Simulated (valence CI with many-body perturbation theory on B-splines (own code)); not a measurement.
# At¹²⁺: calculated level list

Calculated by valence CI with perturbative core correlation (CI+MBPT): five valence electrons over a frozen Dirac-Fock core [Xe] 4f14, a basis of 7 s, 7 p, 8 d, 6 f, 4 g, 1 h functions for each j, with the one-electron correlation potential Σ1, the two-electron term Σ2, the three-electron term Σ3, Breit, model QED; selected CI, second order for the rest, scaled by the run's own slope (own B-spline code, finite nucleus).

No measured spectrum was set against this ion. As an estimate, terms of the open shell hold to 2 to 4 % of their energy, and close levels can change places. Among the levels kept, up to 970 cm⁻¹ of a level comes from second order outside the variational space, and about a tenth of that is noise between levels of different J, which matters for small intervals. Excitations out of the core, of the other parity, are not computed and may begin above about 56.7 eV (a cautious bound); beyond it only levels of the ground parity were kept, without lifetimes.

Levels 46 to 90 of 100, with energies above the lowest level, (5d3/2^4 5d5/2) J=5/2. "Leading %" is the weight of the configuration and term that name the level; weights of strongly mixed levels are sums over their largest components and can fall short. In the jj column 3d3/2^4 stands for four electrons in 3d with j = 3/2.

```tsv
No.	Configuration	Term	J	E (eV)	Leading %	g	Second component	Leading jj
46	5d⁴6s	⁴D	5/2	58.594	28	1.003	25 % 5d⁴6s ⁴G	5d3/2^3 5d5/2 6s (83 %)
47	5d⁴6s	⁶D	9/2	60.388	38	1.227	33 % 5d⁴6s ⁴H	5d3/2^2 5d5/2^2 6s (81 %)
48	5d⁴6s	⁶D	1/2	60.394	33	2.202	29 % 5d⁴6s ⁴P	5d3/2^2 5d5/2^2 6s (86 %)
49	5d⁴6s	²D	5/2	60.895	25	1.265	21 % 5d⁴6s ⁶D	5d3/2^2 5d5/2^2 6s (62 %)
50	5d⁴6s	⁶D	7/2	60.919	28	1.193	26 % 5d⁴6s ⁴G	5d3/2^2 5d5/2^2 6s (62 %)
51	5d⁴6s	⁴F	3/2	61.361	38	0.892	23 % 5d⁴6s ⁴D	5d3/2^2 5d5/2^2 6s (83 %)
52	5d⁴6s	⁴D	7/2	61.598	35	1.074	34 % 5d⁴6s ⁴H	5d3/2^2 5d5/2^2 6s (95 %)
53	5d⁴6s	⁴H	11/2	61.626	64	1.165	28 % 5d⁴6s ⁴G	5d3/2^2 5d5/2^2 6s (98 %)
54	5d⁴6s	⁴D	5/2	61.731	47	1.023	39 % 5d⁴6s ⁴G	5d3/2^2 5d5/2^2 6s (91 %)
55	5d⁴6s	⁴P	3/2	62.232	49	1.487	38 % 5d⁴6s ⁴D	5d3/2^2 5d5/2^2 6s (88 %)
56	5d⁴6s	⁴H	13/2	62.304	60	1.170	39 % 5d⁴6s ²I	5d3/2^2 5d5/2^2 6s (95 %)
57	5d⁴6s	²H	9/2	62.512	40	1.017	25 % 5d⁴6s ⁴H	5d3/2^2 5d5/2^2 6s (93 %)
58	5d⁴6s	⁴D	1/2	62.835	57	0.490	31 % 5d⁴6s ²P	5d3/2^2 5d5/2^2 6s (93 %)
59	5d⁴6s	⁴F	5/2	63.025	38	1.233	31 % 5d⁴6s ⁴D	5d3/2^2 5d5/2^2 6s (90 %)
60	5d⁴6s	⁴D	7/2	63.186	35	1.241	23 % 5d⁴6s ⁴F	5d3/2^2 5d5/2^2 6s (88 %)
61	5d⁴6s	²I	11/2	63.188	48	1.019	42 % 5d⁴6s ²H	5d3/2^2 5d5/2^2 6s (98 %)
62	5d⁴6s	²G	9/2	63.243	44	1.133	43 % 5d⁴6s ⁴G	5d3/2^2 5d5/2^2 6s (92 %)
63	5d⁴6s	²G	7/2	63.627	64	0.964	19 % 5d⁴6s ⁴G	5d3/2^2 5d5/2^2 6s (92 %)
64	5d⁴6s	²P	3/2	63.894	28	0.971	25 % 5d⁴6s ²D	5d3/2^2 5d5/2^2 6s (83 %)
65	5d⁴6s	²F	5/2	64.085	42	1.070	26 % 5d⁴6s ²D	5d3/2^2 5d5/2^2 6s (88 %)
66	5d⁴6s	⁴F	9/2	64.959	53	1.286	20 % 5d⁴6s ⁶D	5d3/2^2 5d5/2^2 6s (51 %)
67	5d⁴6s	⁴P	5/2	65.468	36	1.260	22 % 5d⁴6s ⁴F	5d3/2^2 5d5/2^2 6s (81 %)
68	5d⁴6s	⁴F	3/2	65.565	45	0.749	32 % 5d⁴6s ²D	5d3/2^2 5d5/2^2 6s (87 %)
69	5d⁴6s	⁴F	7/2	65.877	30	1.226	26 % 5d⁴6s ⁴D	5d3/2 5d5/2^3 6s (65 %)
70	5d⁴6s	²F	7/2	66.669	32	1.177	21 % 5d⁴6s ⁴D	5d3/2 5d5/2^3 6s (76 %)
71	5d⁴6s	⁴F	9/2	66.832	39	1.201	37 % 5d⁴6s ²G	5d3/2^2 5d5/2^2 6s (56 %)
72	5d⁴6s	⁴G	11/2	66.883	62	1.207	28 % 5d⁴6s ⁴H	5d3/2 5d5/2^3 6s (98 %)
73	5d⁴6s	²F	5/2	67.027	34	1.021	18 % 5d⁴6s ⁴D	5d3/2 5d5/2^3 6s (90 %)
74	5d⁴6s	⁴D	1/2	67.294	64	0.595	17 % 5d⁴6s ²P	5d3/2 5d5/2^3 6s (94 %)
75	5d⁴6s	⁴P	5/2	67.363	48	1.402	20 % 5d⁴6s ²D	5d3/2^2 5d5/2^2 6s (66 %)
76	5d⁴6s	⁴D	3/2	67.378	39	1.251	25 % 5d⁴6s ²D	5d3/2 5d5/2^3 6s (77 %)
77	5d⁴6s	²I	13/2	67.400	60	1.136	39 % 5d⁴6s ⁴H	5d3/2 5d5/2^3 6s (95 %)
78	5d⁴6s	²G	7/2	67.485	43	1.015	25 % 5d⁴6s ²F	5d3/2^2 5d5/2^2 6s (58 %)
79	5d⁴6s	²G	9/2	68.101	57	1.083	16 % 5d⁴6s ²H	5d3/2 5d5/2^3 6s (94 %)
80	5d⁴6s	²H	11/2	68.169	50	1.025	42 % 5d⁴6s ²I	5d3/2 5d5/2^3 6s (98 %)
81	5d⁴6s	²D	3/2	68.269	36	1.169	29 % 5d⁴6s ²P	5d3/2^2 5d5/2^2 6s (75 %)
82	5d⁴6s	²S	1/2	68.717	42	1.987	38 % 5d⁴6s ⁴P	5d3/2 5d5/2^3 6s (72 %)
83	5d⁴6s	⁴F	5/2	68.887	36	1.197	31 % 5d⁴6s ⁴P	5d3/2 5d5/2^3 6s (68 %)
84	5d⁴6s	²F	7/2	69.030	41	1.196	27 % 5d⁴6s ⁴D	5d3/2 5d5/2^3 6s (92 %)
85	5d⁴6s	⁴F	3/2	69.079	50	0.817	34 % 5d⁴6s ²P	5d3/2 5d5/2^3 6s (88 %)
86	5d⁴6s	²F	5/2	69.515	46	0.998	34 % 5d⁴6s ²D	5d3/2 5d5/2^3 6s (92 %)
87	5d⁴6s	⁴P	3/2	71.158	65	1.539	19 % 5d⁴6s ²P	5d3/2 5d5/2^3 6s (90 %)
88	5d⁴6s	⁴F	7/2	71.166	48	1.172	40 % 5d⁴6s ²F	5d3/2 5d5/2^3 6s (96 %)
89	5d⁴6s	⁴P	1/2	71.189	50	2.257	40 % 5d⁴6s ²S	5d3/2 5d5/2^3 6s (45 %)
90	5d⁴6s	²F	5/2	71.554	50	1.007	28 % 5d⁴6s ⁴F	5d3/2 5d5/2^3 6s (88 %)
```

Where two levels of one J and parity lie close, their mixing, g and order are uncertain.

The run behind this took 26 min of wall time on one thread of Intel Xeon at 2.3 GHz. The host was shared, so the time is rough.
